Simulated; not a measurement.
Results of a calculation; reference values are marked as such.
Fl I, configuration [Rn] 5f14 6d10 7s2 7p2 (a chosen configuration; the ground configuration is not known).

Level of theory: scalar-relativistic Kohn-Sham, PBE, spin-polarised, spherical densities, finite nucleus; open shells are filled with parallel spins first (spin-orbit coupling, left out, can overturn this in heavy ions); Fermi nuclear charge, rms radius 6.1 fm (estimated from 0.836 A^(1/3) + 0.57 fm); hard spherical wall at 2 bohr (a radial shooting solver on a logarithmic mesh with Libxc functionals).

Energy parts (eV):
total: -1338910.68
kinetic: 1805127.13
electron-nucleus: -3607411.70
Hartree: 482767.96
exchange-correlation: -19394.07

Orbitals (lengths in bohr, moments of r in powers of bohr; <r^-3> diverges for s and p1/2; r(max) is where P^2 peaks; r(90%) holds 90 % of the orbital's charge):
orbital,occ.,eigenvalue (eV),r(90%),r(max),<r^4>,<r^-3>
1s up,1,-201730.7,0.0181,0.005008,5.536e-08,-
1s down,1,-201730.4,0.0181,0.005008,5.536e-08,-
2s up,1,-41367.44,0.0632,0.03307,6.646e-06,-
2s down,1,-41367.31,0.0632,0.03307,6.646e-06,-
2p up,3,-30637.92,0.0669,0.03108,8.419e-06,126700
2p down,3,-30637.73,0.0669,0.03108,8.419e-06,126700
3s up,1,-11072.18,0.154,0.09616,0.0002380,-
3s down,1,-11072.03,0.154,0.09616,0.0002380,-
3p up,3,-8217.869,0.172,0.1054,0.0003654,33610
3p down,3,-8217.719,0.172,0.1054,0.0003654,33610
3d up,5,-6549.328,0.164,0.08759,0.0002974,2865
3d down,5,-6549.185,0.164,0.08759,0.0002974,2865
4s up,1,-3130.348,0.318,0.2134,0.004433,-
4s down,1,-3130.142,0.318,0.2134,0.004433,-
4p up,3,-2208.148,0.362,0.2407,0.007407,9828
4p down,3,-2207.939,0.362,0.2407,0.007406,9828
4d up,5,-1574.180,0.382,0.2437,0.009046,791.8
4d down,5,-1573.958,0.382,0.2437,0.009045,791.8
4f up,7,-994.4169,0.374,0.2050,0.008145,185.7
4f down,7,-994.2047,0.374,0.2050,0.008143,185.8
5s up,1,-767.0536,0.615,0.4247,0.06370,-
5s down,1,-766.6583,0.615,0.4248,0.06370,-
5p up,3,-460.1715,0.722,0.4897,0.1201,2823
5p down,3,-459.8136,0.722,0.4898,0.1199,2823
5d up,5,-229.2508,0.831,0.5389,0.2090,200.3
5d down,5,-228.8300,0.831,0.5389,0.2086,200.4
5f up,7,-20.7439,1.05,0.5950,0.4963,33.77
5f down,7,-20.1968,1.05,0.5946,0.4943,33.84
6s up,1,-91.2227,1.27,0.8468,1.098,-
6s down,1,-90.4324,1.27,0.8471,1.097,-
6p up,3,-10.0645,1.48,1.039,2.065,587.6
6p down,3,-9.3083,1.48,1.041,2.055,587.6
6d up,5,58.3729,1.60,1.242,3.012,43.37
6d down,5,59.2809,1.60,1.237,2.988,43.59
6f up,0,132.8514,1.67,1.407,3.744,12.97
6f down,0,134.0841,1.67,1.401,3.716,13.07
7s up,1,96.8143,1.70,1.476,4.064,-
7s down,1,98.4905,1.70,1.473,4.042,-
7p up,2,164.7965,1.73,1.563,4.115,725.7
7p down,0,166.7965,1.73,1.562,4.113,726.4
7d up,0,242.0123,1.75,1.620,3.937,77.88
7d down,0,243.8183,1.75,1.620,3.955,77.41

The highest occupied level is 7p up at 164.80 eV. The configuration is held as typed, so some empty levels lie below it. The density falls to 0.001 e/bohr^3 at r = 1.98 bohr. The electron density at the nucleus is 4.889e+07 e/bohr^3 (large components only). The pressure on the wall is 38100 GPa.

Timing: the calculation behind this took 0.34 s on one thread (processor not recorded).
